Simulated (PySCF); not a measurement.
## Electric field gradients and quadrupole coupling constants

Compound: cis-Mo(C2H4)2(CO)4, C8H8MoO4 (singlet state).
Structure used (PBE0-D3(BJ)/def2-SVP), in Å, numbered top down from 1:
```
atom  x, y, z in Å
Mo1   -0.4381    0.0014   -0.4253
C2    -0.2765   -0.6637    1.8874
C3    -0.5218    0.6925    1.8966
H4    -1.0860   -1.3741    2.0707
H5     0.7377   -1.0459    2.0333
H6     0.2928    1.4041    2.0506
H7    -1.5278    1.0798    2.0758
C8    -0.4216    0.0194   -2.4080
O9    -0.4229    0.0292   -3.5581
C10    1.8764    0.6609   -0.2613
C11    1.8824   -0.6940   -0.5136
H12    2.0597    1.3748   -1.0676
H13    2.0244    1.0389    0.7541
H14    2.0382   -1.4106    0.2963
H15    2.0591   -1.0738   -1.5228
C16   -2.4209   -0.0113   -0.4090
O17   -3.5710   -0.0190   -0.4101
C18   -0.5699    2.0328   -0.5390
O19   -0.6815    3.1672   -0.6408
C20   -0.5566   -2.0296   -0.5621
O21   -0.6627   -3.1632   -0.6768
```

Field gradients from the PBE0/pcSseg-1 (def2-TZVP on Mo) density (PySCF, non-relativistic but for the core potentials past Kr), principal values in atomic units, ordered |Vxx| ≤ |Vyy| ≤ |Vzz|:

```tsv
atom	Vxx	Vyy	Vzz
O9	-0.0979	-0.1573	0.2553
O17	-0.0975	-0.1580	0.2555
O19	0.1117	0.1275	-0.2392
O21	0.1124	0.1281	-0.2405
```

Q: Find the asymmetry η = (Vxx − Vyy)/Vzz and the couplings χ = eQV/h (234.96 MHz × Q in barn × V in au), with Q(17O) = −0.0256 b.

A: 
```
atom         environment  nucleus     η  χzz (MHz)  χxx (MHz)  χyy (MHz)
  O9  oxygen bonded to C      17O  0.23     -1.536      0.589      0.946
 O17  oxygen bonded to C      17O  0.24     -1.537      0.587      0.950
 O19  oxygen bonded to C      17O  0.07      1.439     -0.672     -0.767
 O21  oxygen bonded to C      17O  0.07      1.447     -0.676     -0.771
```

Q: What is Vzz at O17 in SI units (1 au = 9.71736 × 10²¹ V/m²)?

A: 0.2555 au = 2.482 × 10²¹ V/m².

Q: And the gradient at the other heavy atoms, for which no coupling is worked out here?

A: 
```csv
atom,environment,Vzz (au),η
C2,"carbon bonded to C, Mo and 2 H",0.320,0.15
C3,"carbon bonded to C, Mo and 2 H",0.350,0.13
C8,carbon bonded to Mo and O,-0.734,0.16
C10,"carbon bonded to C, Mo and 2 H",0.320,0.15
C11,"carbon bonded to C, Mo and 2 H",0.350,0.13
C16,carbon bonded to Mo and O,-0.734,0.16
C18,carbon bonded to Mo and O,-0.778,0.00
C20,carbon bonded to Mo and O,-0.778,0.00
```

Q: What couplings would deuterons (Q(2H) = 0.00286 b) have in place of the hydrogens, at this geometry?

A: 
| atom | bonded to | bond length (Å) | Vzz (au) | η | χzz (kHz) |
| --- | --- | --- | --- | --- | --- |
| H4 | C2 | 1.093 | 0.3058 | 0.06 | 205 |
| H5 | C2 | 1.094 | 0.3065 | 0.06 | 206 |
| H6 | C3 | 1.093 | 0.3068 | 0.06 | 206 |
| H7 | C3 | 1.093 | 0.3049 | 0.06 | 205 |
| H12 | C10 | 1.092 | 0.3060 | 0.06 | 206 |
| H13 | C10 | 1.094 | 0.3065 | 0.06 | 206 |
| H14 | C11 | 1.093 | 0.3069 | 0.06 | 206 |
| H15 | C11 | 1.093 | 0.3049 | 0.06 | 205 |

Geometry: PBE0-D3(BJ)/def2-SVP; no solvent, vibrations or thermal averaging. Atoms past krypton carry effective core potentials; spin–orbit coupling is left out. With so small a basis the couplings can be 20 % off.

Run time: the PBE0/pcSseg-1 Mo:def2-TZVP NMR shielding run behind this (21 atoms in its input) took 44 s of wall time on 2 threads of AMD EPYC 9R45, with a peak memory of 2.4 GiB. The host was shared with other jobs, which can slow a run.
